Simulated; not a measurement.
The gradient vanishes at this geometry of SnH2(SiH3)2 (point group C2v).

```xyz
11

Sn    -0.7439    -0.1749    -0.6709
Si    -1.1203     0.1840     1.8227
H     -2.5611     0.1167     2.1503
H     -0.4035    -0.8588     2.5893
H     -0.5985     1.5104     2.2189
Si     1.7266    -0.0350    -1.2759
H      2.4794    -1.0714    -0.5359
H      1.9232    -0.2421    -2.7271
H      2.2556     1.2954    -0.9039
H     -1.6061     0.9894    -1.5452
H     -1.3513    -1.6884    -1.1221
```
Charge 0, spin multiplicity 1.

Question: Minimum or saddle, according to frozen-core MP2/def2-TZVP with def2 ECPs, restricted as run?

Answer: Minimum. Vibrational wavenumbers (cm⁻¹): 69, 70, 76, 262, 309, 330 (the lowest ones).
